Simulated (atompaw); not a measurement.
# Building the PAW (atompaw) potential for Ba (LDA (PW92), scalar-relativistic).

The input file (atompaw 4.2.0.5):

```
Ba 56
LDA-PW scalarrelativistic loggrid 2001 logderivrange -4 5 226
6 6 5 0 0 0
6 0 1
6 1 0
5 2 1
0 0 0
c
c
c
c
v
v
c
c
c
v
v
c
c
v
2
3.00 2.20 2.20 1.90
n
n
y
0.4
n
custom polynom vanderbiltortho besselshape
3 0 troulliermartins
2.95
3.00
2.60
3.00
3.00
3.00
PWSCFOUT
UPFDX 0.0125d0 UPFXMIN -7.d0 UPFZMESH 56.d0
END
```

Command:

```bash
atompaw < Ba.input > Ba.log
```

The program printed (summary file):

```
[... start of the log left out ...]
   Valence                  :     -423.32070981725013

 PAW parameters:
       lmax =            2
         rc =    3.0123612551233894
        irc =         1512
   rc_shape =    2.2127388376187196
    rc_vloc =    2.2127388376187196
    rc_core =    1.9092091179948889
   Vloc: Norm-conserving Troullier-Martins with l= 3;e=   0.0000E+00
   Projector type: polynomial pseudization + Vanderbilt ortho.
   Bessel compensation charge shape zeroed at   2.2127E+00

 Number of basis functions     6
 No.   n  nodes  l      Energy         Cp coeff         Occ
  1    5    4    0   -0.2393493E+01  0.6092941E+01  0.2000000E+01
  2    6    5    0   -0.2158950E+00  0.6470783E+02  0.1000000E+01
  3    5    3    1   -0.1297669E+01  0.6014391E+01  0.6000000E+01
  4    6    4    1   -0.7846090E-01  0.1650007E+03  0.0000000E+00
  5    5    2    2   -0.1080083E+00  0.5058828E+03  0.1000000E+01
  6  999    3    2    0.4000000E+00  0.2796414E+02  0.0000000E+00

 Eigenvalues of overlap operator (in the basis of projectors):
    1       -9.43613425E+01
    2        5.38236166E-01
    3        1.22017712E+00
    4        1.39041240E+00
    5        1.38922677E+03
    6        4.84983642E+03

The overlap operator has at least one negative eigenvalue!
It might be not positive definite...
Program is stopping.
This probably means that your projectors are too similar
or that your PAW basis is incomplete.
Advice: try to change your input parameters (f.i. : reference energies).
```

The run stopped because the overlap operator built from these waves and projectors is not positive definite.

The run took about 6.3 s on one core of a shared server CPU.
